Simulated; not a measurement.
Po LXXX, configuration [He] 2s2 2p1 (the NIST ground configuration). All-electron calculation, scalar-relativistic Kohn-Sham, r2SCAN, spin-polarised, spherical densities, finite nucleus; open shells are filled with parallel spins first (spin-orbit coupling, left out, can overturn this in heavy ions); meta-GGA in the generalised Kohn-Sham scheme; Fermi nuclear charge, rms radius 5.5628 fm. Program: a radial shooting solver on a logarithmic mesh with Libxc functionals.

Normalised radial functions P(r) = r R(r), r in bohr:

| r | 1s down | 2p up | 2p down |
|---|---|---|---|
| 0.001046 | 2.5071 | 0.0322 | 0.0322 |
| 0.001151 | 2.6817 | 0.0376 | 0.0376 |
| 0.001267 | 2.8657 | 0.0440 | 0.0440 |
| 0.001384 | 3.0429 | 0.0508 | 0.0508 |
| 0.001523 | 3.2452 | 0.0594 | 0.0593 |
| 0.001676 | 3.4568 | 0.0695 | 0.0694 |
| 0.001831 | 3.6587 | 0.0801 | 0.0800 |
| 0.002015 | 3.8871 | 0.0937 | 0.0935 |
| 0.002218 | 4.1233 | 0.1094 | 0.1093 |
| 0.002422 | 4.3458 | 0.1262 | 0.1260 |
| 0.002666 | 4.5940 | 0.1473 | 0.1471 |
| 0.002935 | 4.8462 | 0.1719 | 0.1717 |
| 0.00323 | 5.1008 | 0.2005 | 0.2002 |
| 0.003528 | 5.3342 | 0.2307 | 0.2304 |
| 0.003883 | 5.5863 | 0.2687 | 0.2684 |
| 0.004274 | 5.8328 | 0.3126 | 0.3122 |
| 0.004668 | 6.0509 | 0.3588 | 0.3584 |
| 0.005138 | 6.2763 | 0.4166 | 0.4161 |
| 0.005656 | 6.4844 | 0.4829 | 0.4824 |
| 0.006176 | 6.6557 | 0.5522 | 0.5515 |
| 0.006798 | 6.8166 | 0.6380 | 0.6373 |
| 0.007483 | 6.9449 | 0.7356 | 0.7347 |
| 0.008237 | 7.0351 | 0.8462 | 0.8451 |
| 0.008995 | 7.0793 | 0.9598 | 0.9586 |
| 0.009901 | 7.0807 | 1.0980 | 1.0967 |
| 0.0109 | 7.0284 | 1.2520 | 1.2505 |
| 0.0119 | 6.9298 | 1.4074 | 1.4057 |
| 0.0131 | 6.7640 | 1.5927 | 1.5907 |
| 0.01442 | 6.5362 | 1.7940 | 1.7918 |
| 0.01575 | 6.2729 | 1.9919 | 1.9894 |
| 0.01733 | 5.9284 | 2.2206 | 2.2177 |
| 0.01908 | 5.5288 | 2.4602 | 2.4567 |
| 0.021 | 5.0814 | 2.7069 | 2.7027 |
| 0.02293 | 4.6376 | 2.9351 | 2.9303 |
| 0.02525 | 4.1272 | 3.1803 | 3.1749 |
| 0.02779 | 3.6026 | 3.4140 | 3.4083 |
| 0.03035 | 3.1218 | 3.6106 | 3.6048 |
| 0.0334 | 2.6112 | 3.7967 | 3.7909 |
| 0.03677 | 2.1290 | 3.9430 | 3.9373 |
| 0.04015 | 1.7229 | 4.0333 | 4.0279 |
| 0.0442 | 1.3285 | 4.0751 | 4.0704 |
| 0.04865 | 0.9907 | 4.0499 | 4.0463 |
| 0.05355 | 0.7120 | 3.9520 | 3.9499 |
| 0.05848 | 0.5074 | 3.7969 | 3.7962 |
| 0.06437 | 0.3359 | 3.5586 | 3.5595 |
| 0.07085 | 0.2117 | 3.2554 | 3.2579 |
| 0.07737 | 0.1323 | 2.9309 | 2.9346 |
| 0.08517 | 0.0748 | 2.5415 | 2.5463 |
| 0.09375 | 0.0397 | 2.1342 | 2.1397 |
| 0.1024 | 0.0208 | 1.7630 | 1.7688 |
| 0.1127 | 0.0096 | 1.3791 | 1.3848 |
| 0.124 | 0.0040 | 1.0339 | 1.0391 |
| 0.1365 | 0.0016 | 0.7398 | 0.7441 |
| 0.1491 | 0.0006 | 0.5203 | 0.5237 |
| 0.1641 | 0.0002 | 0.3358 | 0.3383 |
| 0.1807 | 0.0001 | 0.2037 | 0.2054 |
| 0.1973 | 0.0000 | 0.1214 | 0.1225 |
| 0.2172 | 0.0000 | 0.0642 | 0.0649 |

1s down: eigenvalue -103289 eV, 0 radial nodes, <r> = 0.0155 bohr, 90 % of the charge inside 0.0284 bohr. 2p up: eigenvalue -23249 eV, 0 radial nodes, <r> = 0.0570 bohr, 90 % of the charge inside 0.0924 bohr. 2p down (empty): eigenvalue -23176 eV, 0 radial nodes, <r> = 0.0571 bohr, 90 % of the charge inside 0.0926 bohr.

Time and hardware: the run behind this took 0.06 s of wall time on one thread (processor not recorded).
